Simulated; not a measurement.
All-electron atom: Lr20+ in [Hg] 5f3 (the NIST ground configuration). Method: scalar-relativistic Kohn-Sham, r2SCAN, spin-polarised, spherical densities, finite nucleus; open shells are filled with parallel spins first (spin-orbit coupling, left out, can overturn this in heavy ions); meta-GGA in the generalised Kohn-Sham scheme; Fermi nuclear charge, rms radius 5.95 fm (estimated from 0.836 A^(1/3) + 0.57 fm); computed with a radial shooting solver on a logarithmic mesh with Libxc functionals.

Radial electron density D(r) = 4 pi r^2 rho(r):

```
   r/bohr * D(r) (the largest magnitude, 210, reaches the edge; | marks zero)
 0.000973 |         *
 0.001124 |           *
 0.001287 |             *
 0.001475 |               *
 0.001703 |                  *
 0.001952 |                    *
 0.002236 |                       *
 0.002562 |                          *
 0.002958 |                             *
 0.003389 |                                *
 0.003883 |                                  *
 0.004485 |                                     *
 0.005138 |                                      *
 0.005886 |                                       *
 0.006744 |                                        *
 0.007788 |                                       *
 0.008923 |                                      *
  0.01022 |                                     *
  0.01181 |                                   *
  0.01353 |                                  *
   0.0155 |                                  *
  0.01775 |                                    *
   0.0205 |                                       *
  0.02349 |                                            *
  0.02691 |                                                 *
  0.03108 |                                                     *
  0.03561 |                                                      *
   0.0408 |                                                     *
  0.04674 |                                                 *
  0.05398 |                                             *
  0.06185 |                                           *
  0.07085 |                                            *
  0.08183 |                                                *
  0.09375 |                                                    *
   0.1074 |                                                     *
   0.1231 |                                                *
   0.1421 |                                        *
   0.1628 |                                   *
   0.1865 |                                  *
   0.2154 |                                      *
   0.2468 |                                        *
   0.2828 |                                    *
    0.324 |                            *
   0.3741 |                    *
   0.4286 |               *
   0.4911 |             *
   0.5672 |             *
   0.6498 |           *
   0.7444 |        *
   0.8529 |     *
    0.985 |  *
    1.128 | *
    1.293 |*
    1.493 *
    1.711 *
     1.96 *
    2.245 *
    2.593 *
```

D(r) has 4 maxima, at r = 0.00664, 0.0356, 0.102, 0.245 bohr, and minima at 0.0143, 0.0633, 0.175 bohr, inside which lie 1.80, 10.71, 30.06 electrons.

The calculation behind this needed 0.27 s of wall time on one thread (processor not recorded).
